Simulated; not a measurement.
Polarisability of the uranium ion U+, [Rn] 5f3 7s2, at imaginary frequency. Method: scalar-relativistic Kohn-Sham, PBE, spin-polarised, spherical densities, finite nucleus; open shells are filled with parallel spins first (spin-orbit coupling, left out, can overturn this in heavy ions); Fermi nuclear charge, rms radius 5.8571 fm; computed with a radial shooting solver on a logarithmic mesh with Libxc functionals. Response by self-consistent Sternheimer equations with the Hartree and adiabatic LDA kernel, the relativistic mass of each level held fixed and spin-orbit coupling left out.

| w (hartree) | alpha1(iw) (bohr^3) |
|---|---|
| 0.00266 | 80.73 |
| 0.0143 | 80.29 |
| 0.0360 | 77.93 |
| 0.0697 | 71.24 |
| 0.118 | 58.84 |
| 0.186 | 43.22 |
| 0.280 | 29.15 |
| 0.413 | 19.07 |
| 0.605 | 12.50 |
| 0.892 | 8.130 |
| 1.35 | 5.021 |
| 2.12 | 2.810 |
| 3.59 | 1.354 |
| 6.94 | 0.5010 |
| 17.5 | 0.1124 |

Static values: alpha1 = 80.75 bohr^3 (11.97 angstrom^3; uncoupled 156.5).

The calculation behind this took 2.6 s (wall time) on one thread (processor not recorded).
